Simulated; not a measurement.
A barrier at the coupled-cluster level

Start structure (CH$_{3}$ClF$_{3}$Si, doublet), relaxed at PBE0-D4/def2-TZVP:

```tsv
atom	x (Å)	y (Å)	z (Å)
H1	0.4236	-0.7305	1.2524
Si2	0.8167	-1.7667	0.2698
Cl3	0.3673	-1.0791	-1.6135
C4	-0.8614	1.8941	-0.1172
F5	-1.9864	1.6322	-0.7390
F6	-1.0749	2.5585	0.9970
F7	-0.0177	2.5283	-0.8962
H8	2.2735	-2.0203	0.3410
H9	0.0593	-3.0166	0.5057
```

The step: CF₃ ([F][C]([F])[F]) + SiH₃Cl ([SiH3][Cl]) → CHF₃ ([F][CH]([F])[F]) + SiH₂Cl ([SiH2][Cl]); bonds formed: H1–C4; bonds broken: H1–Si2. Computed with an electronic-structure code (basis: def2-TZVPP and def2-QZVPP); correlated methods freeze the cores; orbitals are unrestricted. Extrapolation: Hartree–Fock as exp(−7.88 √X), correlation as X^−2.97. Energies below are by CCSD(T) at an estimated basis limit (MP2 extrapolated from triple and quadruple zeta, plus CCSD(T) − MP2 in triple zeta).

Problem. What are the electronic barrier and the energy of the step, from the start structure to the end structure? (An estimate is asked for; the value comes from the calculation.)

Solution. The calculation gives: Barrier 0.364 eV; step energy -0.763 eV (downhill); reverse barrier, their difference, 1.128 eV. Barrier and step energy count from the start structure, the reverse barrier from the end structure.

The saddle point: One imaginary mode of 796i cm⁻¹.
```
  pair  start (Å)  saddle (Å)  end (Å)
 H1–C4       3.23        1.62     1.09
H1–Si2       1.48        1.60     4.00
```

Zero-point energy (harmonic, PBE0-D4): ZPE is 1.054 eV at the start and 0.977 eV at the saddle, so the barrier goes from 0.364 to 0.288 eV.

No T1 diagnostic of these runs exceeds 0.015. ⟨S²⟩ of the unrestricted Hartree–Fock references: 0.75 to 0.77 (a pure state has 0.75). The end structure is not quite a true minimum (one mode of 51i cm⁻¹).

Radical steps of this kind take place in plasma deposition and etching.

Labels in which every atom is bracketed show which atoms are joined, not bond orders.

For scale, one of the runs: CCSD(T)/def2-TZVPP, 250 basis functions (an equivalent command: `dft run in.yaml --threads 2 --backend cuda`). Hardware: 2 CPU threads and a share of one NVIDIA H100, shared host. Wall time 12 s; peak host memory 0.88 GiB.
